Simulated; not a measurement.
Reaction (formal exchange of groups at the Se–C bond): `C/C=C(\F)[SeH]` + `[SiH3]B1CN1` → `[SiH3]B1NC1[SeH]` + `C/C=C\F`

Isolated molecules relaxed with PBE0-D4/def2-TZVP; ΔE leaves out vibrations. CCSD(T)/CBS adds triple-zeta CCSD(T) − MP2 to the extrapolated MP2 energy (def2 sets, frozen cores). Double bonds are as drawn, so ΔE can hold a change between cis and trans. Functionals use def2-TZVPP. B3LYP here is the variant with VWN-RPA as its local correlation; programs differ in this. For Se outer-core shells are correlated without core-valence functions, which leaves a few kJ/mol of doubt a bond. Scalar relativity is left out up to krypton. Each species was taken in one conformer, which may not be the lowest.

`C/C=C(\F)[SeH]`:

Cartesian coordinates in Å:
```
C -0.591 -1.219 0.805
C -0.444 0.162 0.267
C 0.607 0.603 -0.408
F 1.633 -0.209 -0.705
Se 0.873 2.413 -0.909
H 0.288 -1.828 0.597
H -0.746 -1.195 1.888
H -1.464 -1.712 0.369
H -1.245 0.872 0.430
H 1.089 2.112 -2.334
```

`[SiH3]B1CN1`:

Cartesian coordinates in Å:
```
Si -0.393 0.050 1.781
B 0.039 0.068 -0.159
C 0.322 -0.613 -1.551
N 0.307 0.811 -1.246
H -1.719 -0.593 1.991
H 0.626 -0.748 2.517
H -0.436 1.416 2.372
H 1.291 -1.058 -1.774
H -0.491 -0.992 -2.168
H 0.453 1.659 -1.762
```

`[SiH3]B1NC1[SeH]`:

Cartesian coordinates in Å:
```
Si 1.551 -1.224 0.132
B 0.157 0.094 -0.389
N -0.806 0.466 -1.261
C -0.753 1.334 -0.109
Se -2.188 1.300 1.201
H 2.868 -0.541 0.239
H 1.206 -1.789 1.465
H 1.668 -2.340 -0.844
H -1.475 0.302 -1.992
H -0.443 2.362 -0.274
H -1.785 0.035 1.833
```

`C/C=C\F`:

```xyz
9

C     0.793    0.780    0.263
C    -0.375    0.138   -0.400
C    -0.838   -1.072   -0.142
F    -0.281   -1.875    0.776
H     1.561    1.043   -0.471
H     0.497    1.708    0.760
H     1.242    0.121    1.006
H    -0.910    0.692   -1.165
H    -1.689   -1.534   -0.628
```

```tsv
level	ΔE (kJ/mol)	difference from CCSD(T)/CBS
PBE-D4	-9.8	3.4
r2SCAN-D4	-9.8	3.4
PBE0-D4	-10.9	2.3
B3LYP-D4	-12.3	0.9
ωB97X-V	-9.7	3.5
ωB97M-V	-9.9	3.3
B2PLYP	-11.1	2.1
PBE	-8.5	4.7
r2SCAN	-9.4	3.8
PBE0	-9.7	3.5
B3LYP	-10.2	3.0
HF/def2-TZVPP	-15.0	-1.8
MP2/def2-TZVPP	-12.2	1.0
SCS-MP2/def2-TZVPP	-11.9	1.3
CCSD/def2-TZVPP	-12.4	0.8
CCSD(T)/def2-TZVPP	-12.1	1.1
HF/def2-QZVPP	-15.0	-1.8
MP2/def2-QZVPP	-12.9	0.3
SCS-MP2/def2-QZVPP	-12.6	0.6
HF/CBS(def2)	-15.0	-1.8
MP2/CBS(def2)	-13.3	-0.1
CCSD/CBS(def2)	-13.5	-0.3
CCSD(T)/CBS	-13.2	0
```

Largest T1 diagnostic among the species: 0.014.

CCSD(T)/CBS has its own doubt, a few kJ/mol and more with outer-core shells, so smaller differences from it don't rank the levels.

Wall times of runs on species here (9 to 11 atoms): PBE-D4/def2-TZVPP single point (4 runs), 2.2 to 3.2 s each; B3LYP-D4/def2-TZVPP single point (4 runs), 3.3 to 6 s each; wB97X-V/def2-TZVPP single point (4 runs), 5.5 to 10 s each; wB97M-V/def2-TZVPP single point (4 runs), 8 to 14 s each; PBE0-D4/def2-TZVP relaxation (4 runs), 16 s to 1.7 min each; PBE0-D4/def2-TZVP vibrational analysis (2 runs), 2.1 to 2.4 min each. They ran on 2 to 4 threads of Arm Neoverse V1 or Arm Neoverse V2 (where recorded). Some hosts were shared, so the times are rough. The program was a development build.
